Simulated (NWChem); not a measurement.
```
        SMILES  formula  geometry optimised at
-  -----------  -------  ---------------------
A            I       HI          PBE0/def2-SVP
B  [OH][Zn][F]    ZnHOF    PBE-D3(BJ)/def2-SVP
C  [SnH3][NH2]    SnNH5          PBE0/def2-SVP
D          FBI     BHIF          PBE0/def2-SVP
```

Q: Rank by vertical ionisation energy (ΔSCF), lowest first, as NWChem gives it at PBE/def2-TZVP; def2 core potentials past Kr. Flexible species stand in one conformer each, which need not be the lowest.

A: C (9.32 eV), D (10.21 eV), A (10.52 eV), B (11.16 eV)
